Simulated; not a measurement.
All-electron atom: Se IV in [Ar] 3d10 4s2 4p1.

Calculated with a radial shooting solver on a logarithmic mesh with Libxc functionals: Dirac Kohn-Sham, PBEsol, spin-unpolarised, spherical densities, point nucleus; open shells are shared between the two j in proportion to 2j + 1.

Energy parts (eV):
total: -66019.344
kinetic: 67599.247
electron-nucleus: -158341.700
Hartree: 27041.504
exchange-correlation: -2318.395

Orbitals (lengths in bohr, moments of r in powers of bohr; <r^-3> diverges for s and p1/2):
orbital      occ.  eigenvalue (eV)      <r>  <r^-3>
1s1/2           2        -12528.50  0.04410       -
2s1/2           2        -1641.998   0.1958       -
2p1/2           2        -1477.249   0.1686       -
2p3/2           4        -1435.529   0.1724    1176
3s1/2           2        -249.4750   0.5741       -
3p1/2           2        -193.1259   0.5822       -
3p3/2           4        -187.2430   0.5927   167.3
3d3/2           4         -89.9727   0.6241   20.53
3d5/2           6         -89.0716   0.6283   19.89
4s1/2           2         -49.3619    1.638       -
4p1/2    0.333333         -36.8510    1.860       -
4p3/2    0.666667         -36.2533    1.886   17.15
4d3/2           0         -19.4799    2.654   1.324
4d5/2           0         -19.4228    2.662   1.295
5s1/2           0         -18.2043    3.668       -

The highest occupied level is 4p3/2 at -36.253 eV. The density falls to 0.001 e/bohr^3 at r = 3.27 bohr. For comparison, the ionisation energy in NIST's Atomic Spectra Database is 42.947 eV (measured). In exact Kohn-Sham theory the highest level is minus the ionisation energy, but local and semilocal functionals leave it too shallow, through self-interaction and a potential that decays too fast; potentials with the right tail come closer.

Beside tabulated values, note that spin-unpolarised runs miss the spin-polarisation part of the exchange energy of open shells.

The calculation behind this took 0.17 s of wall time on one thread (processor not recorded).
